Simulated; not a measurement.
Reactions of C$_{6}$H$_{14}$O (`CCCC(O)CC`).

Calculated with an electronic-structure code (gas phase, PBE0-D4/def2-TZVP geometries, no zero-point term in ΔE). CCSD(T)/CBS is the MP2 limit (def2-TZVPP, def2-QZVPP) plus CCSD(T) − MP2 in def2-TZVPP, frozen cores. This one scheme is used for every species. Triplets are unrestricted, without spin–orbit coupling. For Ge outer-core shells are correlated without core-valence functions, which leaves a few kJ/mol of doubt a bond. Scalar relativity is left out up to krypton. Each species was taken in one conformer, which may not be the lowest.

```json
{"reaction": "`CCCC(O)CC` + `SC1O[SiH2]1` → `CSC1O[SiH2]1` + `CCCC(C)O`", "CCSD(T)/CBS(def2) (kcal/mol)": "?"}
{"reaction": "`CCCC(O)CC` + H₂ → `CCC(O)CC` + CH₄", "CCSD(T)/CBS(def2) (kcal/mol)": "-16.1"}
{"reaction": "`CCCC(O)CC` + NH₃ → `CCCN` + `CCCO`", "CCSD(T)/CBS(def2) (kcal/mol)": "12.5"}
{"reaction": "`CCCC(O)CC` → `[CH2]` (triplet) + `CCC(O)CC`", "CCSD(T)/CBS(def2) (kcal/mol)": "104.2"}
{"reaction": "`CCCC(O)CC` + `[OH][GeH]([F])[F]` → `CC[O][GeH]([F])[F]` + `CCCCO`", "CCSD(T)/CBS(def2) (kcal/mol)": "15.6"}
{"reaction": "`CCCC(O)CC` + `CC` → `CCCCC(O)CC` + CH₄", "CCSD(T)/CBS(def2) (kcal/mol)": "?"}
{"reaction": "`CCCC(O)CC` → `CC(C)C(C)(C)O`", "CCSD(T)/CBS(def2) (kcal/mol)": "?"}
{"reaction": "`CCCC(O)CC` + `CCS` → `CCCSCC` + `CCCO`", "CCSD(T)/CBS(def2) (kcal/mol)": "3.8"}
{"reaction": "`CCCC(O)CC` + H₂S → `CCC(O)S` + `CCC`", "CCSD(T)/CBS(def2) (kcal/mol)": "2.6"}
{"reaction": "`CCCC(O)CC` → `CCCOCCC`", "CCSD(T)/CBS(def2) (kcal/mol)": "11.4"}
```

Q: Fill in the missing values. (An estimate is asked.)

A: the program gave: `CCCC(O)CC` + `SC1O[SiH2]1` → `CSC1O[SiH2]1` + `CCCC(C)O`: -0.4 kcal/mol; `CCCC(O)CC` + `CC` → `CCCCC(O)CC` + CH₄: -1.9 kcal/mol; `CCCC(O)CC` → `CC(C)C(C)(C)O`: -3.8 kcal/mol.

Largest T1 diagnostic: 0.015, for `SC1O[SiH2]1`.

Wall times of runs on species here (2 to 24 atoms): PBE0-D4/def2-TZVPP single point (23 runs), 0.05 to 17 s each on 2 to 4 threads, plus one NVIDIA H100 GPU for 8 of the runs; PBE0-D4/def2-TZVP vibrational analysis (15 runs), 0.15 s to 3.7 min each on 2 to 4 threads, plus one NVIDIA H100 GPU for one of the runs. They ran on various AMD EPYC, Arm Neoverse and Intel Xeon processors (where recorded). Some hosts and some GPUs were shared, and the program was a development build.
